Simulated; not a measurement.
A geometry relaxed with B3LYP-D3(BJ)/def2-TZVPD, charge -1, multiplicity 3:

```xyz
8

C     -1.5589     0.0369    -0.0447
C     -0.1571     0.0031    -0.0940
B      0.8778    -0.0176     0.9612
O      2.2788    -0.0514     0.8539
H     -2.0910     0.0535     0.9010
H     -2.1642     0.0474    -0.9450
H      0.2638    -0.0106    -1.1166
H      2.5509    -0.0613    -0.0809
```

### Question
Write the SMILES and the bond lengths and angles.

### Answer
`C=C[B-]O`
Bonded distances (Å): C1–C2 1.403, C1–H5 1.085, C1–H6 1.085, C2–B3 1.478, C2–H7 1.106, B3–O4 1.405, O4–H8 0.974. Angles (°): C2–C1–H5 121.4, C2–C1–H6 121.9, H5–C1–H6 116.7, C1–C2–B3 132.4, C1–C2–H7 114.4, B3–C2–H7 113.2, C2–B3–O4 130.1, B3–O4–H8 110.6.
